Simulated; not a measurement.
Basis-set extrapolation for CH₇AlBNSi (`C[N]1B[SiH2][AlH]1`) (PBE0-D4/def2-TZVP geometry, frozen core, the Gaussian-basis code of the program). Multiplicity 1, RHF reference.

```tsv
	def2-TZVPP	def2-QZVPP
HF	-652.011781	-652.033046
MP2 correlation	-0.678076	-0.723682
CCSD(T) correlation	-0.763517	not run
```

Energies in hartree. Use E(X) = E(∞) + A·exp(−7.88·√X) for Hartree–Fock and E(X) = E(∞) + B·X^(−2.97) for correlation, with X = 3 and 4, and add CCSD(T) minus MP2 of the smaller set to the MP2 limit.

Problem. What is the CCSD(T) energy at the basis-set limit?

Solution. HF limit: -652.033046 + (-0.021265) × 0.13774 = -652.03598. MP2 limit: -0.723682 + (-0.045606) × 0.74074 = -0.75746. Higher-order term: -0.763517 − (-0.678076) = -0.08544. Total: -652.87888 hartree, 2.82 eV below CCSD(T)/def2-TZVPP.

Wall times of runs on this molecule (12 atoms): PBE0-D4/def2-TZVPP single point, 3.6 s; PBE0-D4/def2-TZVP vibrational analysis, 3 min. They ran on 4 threads of Arm Neoverse V1. The hosts were shared, and the program was a development build.
